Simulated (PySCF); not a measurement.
Members of one series of related molecules.

All values: PBE0/def2-SVPD (PySCF) at GFN2-xTB geometries, gas phase, one conformer each. Core orbitals are frozen in the response; Δα² is half the sum of the squared differences of the principal polarisabilities.

Question: Rank by dipole moment, highest first.
A. `[F:1][CH2:2][CH2:3][SiH2:4][SiH3:5]` with F1–C2–C3–Si4 57°, C2–C3–Si4–Si5 -65°
B. `[O:1]=[C:2]([OH:3])[Si@@H:4]([SiH3:5])[CH2:6][CH2:7][F:8]` with O1–C2–O3–H -1°, O1–C2–Si4–Si5 -103°, C2–Si4–C6–C7 -64°, Si4–C6–C7–F8 -58°
C. `[NH2:1][Si@H:2]([SiH3:3])[CH2:4][CH2:5][F:6]` with H–N1–Si2–Si3 -57° and 162°, N1–Si2–C4–C5 -72°, Si2–C4–C5–F6 60°
D. `[CH2:1]=[N:2][Si@@H:3]([SiH3:4])[CH2:5][CH2:6][F:7]` with C1–N2–Si3–Si4 107°, N2–Si3–C5–C6 -69°, Si3–C5–C6–F7 -64°

Answer: D (2.63 D), A (1.87 D), B (1.60 D), C (0.82 D).

Question: Rank by polarisability anisotropy Δα, lowest first.
A. `[F:1][CH2:2][CH2:3][SiH2:4][SiH3:5]` with F1–C2–C3–Si4 57°, C2–C3–Si4–Si5 -65°
B. `[CH2:1]=[N:2][Si@@H:3]([SiH3:4])[CH2:5][CH2:6][F:7]` with C1–N2–Si3–Si4 107°, N2–Si3–C5–C6 -69°, Si3–C5–C6–F7 -64°
C. `[NH2:1][Si@H:2]([SiH3:3])[CH2:4][CH2:5][F:6]` with H–N1–Si2–Si3 -57° and 162°, N1–Si2–C4–C5 -72°, Si2–C4–C5–F6 60°

Answer: A (2.96 Å³), B (3.47 Å³), C (3.86 Å³).

Question: Rank by mean static polarisability, lowest first.
A. `N(=C)[Si@@H]([SiH3])CCF`
B. `FCC[SiH2][SiH3]`
C. `O=C(O)[Si@@H]([SiH3])CCF`
D. `N[Si@H]([SiH3])CCF`

Answer: B (12.38 Å³), D (13.47 Å³), C (15.04 Å³), A (15.27 Å³).

All values together:

```
                  SMILES                     change     formula  μ (D)  HOMO (eV)  LUMO (eV)  α (Å³)  Δα (Å³)  electrons  α per electron (Å³)
         FCC[SiH2][SiH3]                     parent    C2H9FSi2   1.87      -8.30       0.02   12.38     2.96         58                0.213
   C=N[Si@@H]([SiH3])CCF  H on Si replaced by N=CH2  C3H10FNSi2   2.63      -7.08      -1.08   15.27     3.47         72                0.212
O=C(O)[Si@@H]([SiH3])CCF   H on Si replaced by COOH  C3H9FO2Si2   1.60      -7.85      -0.92   15.04     2.80         80                0.188
      N[Si@H]([SiH3])CCF    H on Si replaced by NH2  C2H10FNSi2   0.82      -7.24      -0.01   13.47     3.86         66                0.204
```

Conformers: `[F:1][CH2:2][CH2:3][SiH2:4][SiH3:5]` with F1–C2–C3–Si4 57°, C2–C3–Si4–Si5 -65°; `[CH2:1]=[N:2][Si@@H:3]([SiH3:4])[CH2:5][CH2:6][F:7]` with C1–N2–Si3–Si4 107°, N2–Si3–C5–C6 -69°, Si3–C5–C6–F7 -64°; `[O:1]=[C:2]([OH:3])[Si@@H:4]([SiH3:5])[CH2:6][CH2:7][F:8]` with O1–C2–O3–H -1°, O1–C2–Si4–Si5 -103°, C2–Si4–C6–C7 -64°, Si4–C6–C7–F8 -58°; `[NH2:1][Si@H:2]([SiH3:3])[CH2:4][CH2:5][F:6]` with H–N1–Si2–Si3 -57° and 162°, N1–Si2–C4–C5 -72°, Si2–C4–C5–F6 60°.

Give the shifts from the parent, `FCC[SiH2][SiH3]`.

```
                  SMILES  change in μ (D)  change in HOMO (eV)  change in LUMO (eV)  change in mean α (Å³)
   C=N[Si@@H]([SiH3])CCF            +0.76                +1.22                -1.10                  +2.89
O=C(O)[Si@@H]([SiH3])CCF            -0.27                +0.45                -0.94                  +2.66
      N[Si@H]([SiH3])CCF            -1.05                +1.06                -0.03                  +1.09
```

Time and hardware: 4 timed runs behind this (TDDFT PBE0/def2-SVPD; inputs of 14 to 17 atoms) took 24 s to 1.7 min of wall time each, on one thread of AMD EPYC or Arm Neoverse V1. The hosts were shared, so the times are rough.
